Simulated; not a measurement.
Reactions of ClFH$_{6}$N$_{2}$Si$_{2}$ (`N[SiH](F)[SiH](N)Cl`).

Computed with an electronic-structure code on PBE0-D4/def2-TZVP structures; ΔE is electronic, products minus reactants. CCSD(T)/CBS adds triple-zeta CCSD(T) − MP2 to the extrapolated MP2 energy (def2 sets, frozen cores). This one scheme is used for every species. Functionals use def2-TZVPP. def2 core potentials past Kr. For Br, Sb outer-core shells are correlated without core-valence functions, which leaves a few kJ/mol of doubt a bond. Scalar relativity is left out up to krypton. Each species was taken in one conformer, which may not be the lowest.

| reaction | HF/CBS(def2) (kJ/mol) | PBE-D4 (kJ/mol) |
| --- | --- | --- |
| `N[Si@H](Cl)[Si@@H](N)F` + `[SiH3][O][SbH2]` → `N[SiH](F)[O][SbH2]` + `N[SiH]([SiH3])Cl` | -41 | -43 |
| `N[Si@H](Cl)[Si@@H](N)F` + `B[C@@H](F)[C@H](O)F` → `N[Si@@H](Cl)[C@H](O)F` + `B[C@@H](F)[Si@@H](N)F` | -4 | -11 |
| `N[Si@H](Cl)[Si@@H](N)F` + HBr → `N[SiH](Cl)Br` + `N[SiH2]F` | -126 | -89 |
| `N[Si@H](Cl)[Si@@H](N)F` + H₂ → `N[SiH2][SiH](N)Cl` + H–F | 132 | 128 |

(1) Give the CCSD(T)/CBS values in the same order. (Estimate.)

Largest T1 diagnostic: 0.014, for `[SiH3][O][SbH2]`.

Answers

(1) The calculation gave: -45, -12, -109, 131 kJ/mol.

Wall-clock times of runs on species here: PBE0-D4/def2-TZVP vibrational analysis (10 runs), 0.15 s to 3.5 min each. They ran on 2 to 4 threads of various AMD EPYC and Arm Neoverse processors (where recorded). Some shared hosts; development build.
